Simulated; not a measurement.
**A barrier at the coupled-cluster level**

Start structure (CH8ClNSi, singlet), relaxed at PBE0-D4/def2-TZVP:

| atom | x (Å) | y (Å) | z (Å) |
| --- | --- | --- | --- |
| Si1 | -1.1838 | 0.9217 | 0.4101 |
| H2 | -0.2274 | 0.8901 | 1.5413 |
| H3 | -0.6699 | 1.4031 | -0.8935 |
| H4 | -2.2517 | -0.1054 | 0.3879 |
| Cl5 | -2.3401 | 2.6153 | 0.9771 |
| H6 | -0.0511 | -1.5971 | 0.5195 |
| N7 | 0.0654 | -0.8911 | -0.1990 |
| C8 | 1.4764 | -0.5720 | -0.3902 |
| H9 | -0.3383 | -1.2678 | -1.0496 |
| H10 | 1.8740 | -0.1597 | 0.5382 |
| H11 | 1.5633 | 0.1968 | -1.1594 |
| H12 | 2.0832 | -1.4338 | -0.6822 |

The step: SiH₃Cl ([SiH3][Cl]) + CH₅N ([CH3][NH2]) → CH₆ClNSi ([CH3][NH][SiH2][Cl]) + H₂; bonds formed: Si1–N7, H2–H6; bonds broken: Si1–H2, H6–N7. Program: an electronic-structure code. Basis: def2-TZVPP and def2-QZVPP. Cores are frozen in the correlated methods. Extrapolation: Hartree–Fock as exp(−7.88 √X), correlation as X^−2.97. Energies below are by CCSD(T) at an estimated basis limit (MP2 extrapolated from triple and quadruple zeta, plus CCSD(T) − MP2 in triple zeta).

What are the electronic barrier and the energy of the step, from the start structure to the end structure? (Judge from chemistry; the value comes from the calculation.)

The calculation gives: Barrier 47.29 kcal/mol; step energy -4.03 kcal/mol (downhill); reverse barrier, their difference, 51.32 kcal/mol. Barrier and step energy count from the start structure, the reverse barrier from the end structure.

The saddle point: One imaginary mode of 1437i cm⁻¹.
```csv
pair,start (Å),saddle (Å),end (Å)
Si1–N7,2.28,1.86,1.70
H2–H6,2.69,1.10,0.75
Si1–H2,1.48,1.84,4.34
H6–N7,1.01,1.24,3.19
```

Zero-point energy (harmonic, PBE0-D4): ZPE is 59.16 kcal/mol at the start and 55.52 kcal/mol at the saddle, so the barrier goes from 47.29 to 43.65 kcal/mol.

First-order rate constant out of the start structure at 298 K by transition-state theory, with harmonic vibrational free energies alone and no tunnelling: ΔA‡ = 44.30 kcal/mol, so k = (kB T/h) exp(−ΔA‡/kB T) ≈ 10^-20 s⁻¹ (an order of magnitude at best: rotation, the number of equivalent paths and anharmonicity are left out).

T1 diagnostic: at most 0.011.

Labels in which every atom is bracketed show which atoms are joined, not bond orders.

For scale, one of the runs: CCSD(T)/def2-TZVPP, 258 basis functions (an equivalent command: `dft run in.yaml --threads 4`). The run took 2.2 min on 4 CPU threads (shared host), with 5.7 GiB of host memory at its peak.
